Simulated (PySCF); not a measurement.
Computed with delta-SCF UKS SCAN, pcX-2 on the ionised atom, pcseg-1 elsewhere, spin-free X2C (PySCF 2.14.0). Geometries: GFN2-xTB; isolated species, one conformer each. Values against the vacuum level.

(1) Order these sites by rising C 1s binding energy.
A. C4 in `[CH3:1][SiH2:2]/[CH:3]=[CH:4]\[SiH3:5]`
B. C4 in `[CH:1]#[C:2][C@H:3]1[CH2:4][S:5][SiH2:6]1`
C. C4 in `[CH:1]#[C:2][C:3](=[CH2:4])[SiH2:5][SH:6]`
D. C4 in `[SH:1][SiH:2]1[CH:3]=[CH:4][CH:5]=[CH:6]1`

## Answers

(1) A (289.91 eV), C (290.32 eV), D (290.57 eV), B (291.34 eV).

From the lowest up, the atoms are bonded to: C (double bond), H and Si (289.91); C (double bond) and 2 H (290.32); C (double bond), C and H (290.57); S, C and 2 H (291.34).

1 of these hole states is spin-contaminated (⟨S²⟩ 0.94, against 0.75; counted from 0.85) and less certain.

Cost: 4 timed runs behind this (inputs of 12 to 15 atoms) needed 85 s to 3 min of wall time each, on one thread of Arm Neoverse N1 (where recorded). Some hosts were shared with other jobs, which can slow a run.
